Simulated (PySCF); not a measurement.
**PAt, MP2: how much the basis matters**

PySCF, UHF reference; triplet, unpaired electrons π ↑↑; De to P + At without counterpoise correction. Frozen cores follow the default of each basis and core potential.

```csv
basis,relativity,functions,Re (Å),ωe (cm⁻¹),De (eV),frozen orbitals
def2-SVP,scalar-relativistic core potentials,44,2.535,327,1.51,9
cc-pV(D+d)Z/cc-pVDZ-PP,scalar-relativistic core potentials,46,2.525,328,1.54,9
def2-SVPD,scalar-relativistic core potentials,59,2.540,321,1.61,9
```

Q: How does each smaller set differ from the one with most functions, def2-SVPD?

A: def2-SVP: -0.5 pm, +1.9 % in ωe, -0.10 eV in De; cc-pV(D+d)Z/cc-pVDZ-PP: -1.5 pm, +2.2 % in ωe, -0.07 eV in De. All at MP2; the set with most functions is neither the basis-set limit nor always the best.

Correlated steps freeze 9 core orbitals. Correlated levels converge slowly with the basis: in double zeta they bind strong bonds too weakly, by up to about 1 eV, and carry superposition errors of some tenths. Spin–orbit coupling is left out, which matters for elements this heavy, above all for dissociation energies. The state was picked by a PBE0 search and need not be the measured ground state.
